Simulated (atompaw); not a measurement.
# Pseudopotential generation for V: PAW (atompaw), PBEsol, scalar-relativistic.

The input file (atompaw 4.2.0.5):

```
V 23
GGA-PBESOL scalarrelativistic loggrid 1500 logderivrange -2 5 176
4 4 3 0 0 0
4 1 0
3 2 3
0 0 0
c
c
c
v
c
c
v
v
2
3.00 2.85 2.40 2.70
y
2.1
n
y
3.05
n
y
0.95
n
custom polynom2 7 10 vanderbiltortho sinc
3 0.5 troulliermartins
3.00
3.00
3.00
3.00
2.15
2.15
PWSCFOUT
UPFDX 0.0125d0 UPFXMIN -7.d0 UPFZMESH 23.d0
END
```

Command:

```bash
atompaw < V.input > V.log
```

Output (summary file):

```
Completed calculations for V (AE)

 Exchange-correlation type: GGA, Perdew-Burke-Ernzerhof modified (PBEsol)

 Radial integration grid is logarithmic
 r0 =   3.5730895E-04 h =   8.2181060E-03   n =      1500 rmax =   8.0000000E+01

 Scalar relativistic calculation

 AEatom converged in  35 iterations
   nz     =  23.00
   delta  =       2.433955343484E-17

 All Electron Orbital energies:
  n  l      occupancy      energy
  1  0      2.0000000E+00 -3.9383379E+02
  2  0      2.0000000E+00 -4.4238037E+01
  3  0      2.0000000E+00 -5.1474524E+00
  4  0      2.0000000E+00 -3.4662216E-01
  2  1      6.0000000E+00 -3.6954370E+01
  3  1      6.0000000E+00 -3.2300390E+00
  4  1      0.0000000E+00 -1.0476633E-01
  3  2      3.0000000E+00 -3.8101352E-01

 Total energy
   Total                    :    -1895.97038659044074

 ---
 Completed calculations for V (SC)

 Exchange-correlation type: GGA, Perdew-Burke-Ernzerhof modified (PBEsol)

 Radial integration grid is logarithmic
 r0 =   3.5730895E-04 h =   8.2181060E-03   n =      1500 rmax =   8.0000000E+01

 Scalar relativistic calculation

 SCatom converged in   1 iterations
   nz     =  23.00
   delta  =       7.143557775505E-18

 Valence Electron Orbital energies:
  n  l      occupancy      energy
   4  0      2.0000000E+00 -3.4662216E-01
   4  1      0.0000000E+00 -1.0476633E-01
   3  2      3.0000000E+00 -3.8101352E-01

 Total energy
   Total                    :    -1895.97038659051100
   Valence                  :      -94.93162669162194

 PAW parameters:
       lmax =            2
         rc =    3.0128553059558079
        irc =         1101
   rc_shape =    2.8678815050663813
    rc_vloc =    2.4132392004095853
    rc_core =    2.7075373275150922
   Vloc: Norm-conserving Troullier-Martins with l= 3;e=   5.0000E-01
   Projector type: improved polynomial pseudization + Vanderbilt ortho.
   Sinc^2 compensation charge shape zeroed at   2.8679E+00

 Number of basis functions     6
 No.   n  nodes  l      Energy         Cp coeff         Occ
  1    4    3    0   -0.3466222E+00  0.6003980E+01  0.2000000E+01
  2  999    4    0    0.2100000E+01  0.6805756E+00  0.0000000E+00
  3    4    2    1   -0.1047663E+00  0.5752211E+01  0.0000000E+00
  4  999    3    1    0.3050000E+01  0.5464084E+00  0.0000000E+00
  5    3    0    2   -0.3810135E+00 -0.5001168E+01  0.3000000E+01
  6  999    1    2    0.9500000E+00 -0.2911735E+02  0.0000000E+00

 Eigenvalues of overlap operator (in the basis of projectors):
    1        7.41527808E-01
    2        3.72591793E+00
    3        3.76084110E+00
    4        1.07364196E+01
    5        5.33346998E+01
    6        1.79373999E+02

 Orbital leakage outside PAW augmentation regions
   orb  is_core?  %out_of_sphere
   1 0    T           0.00
   2 0    T           0.00
   3 0    T           0.02
   4 0    F          54.92
   2 1    T           0.00
   3 1    T           0.09
   4 1    F          80.51
   3 2    F           5.90

 Summary of PAW energies
   Total valence energy     :    -94.93162925022587
   Smooth energy            :      3.07363741139474
   One center               :    -98.00526666162061
   Smooth kinetic           :      5.09845629236614
   Vloc energy              :     -1.76962415707797
   Smooth exch-corr         :     -1.83649315052647
   One-center xc            :    -86.29748644752264
```

The run took about 6 s on one core of a shared server CPU.
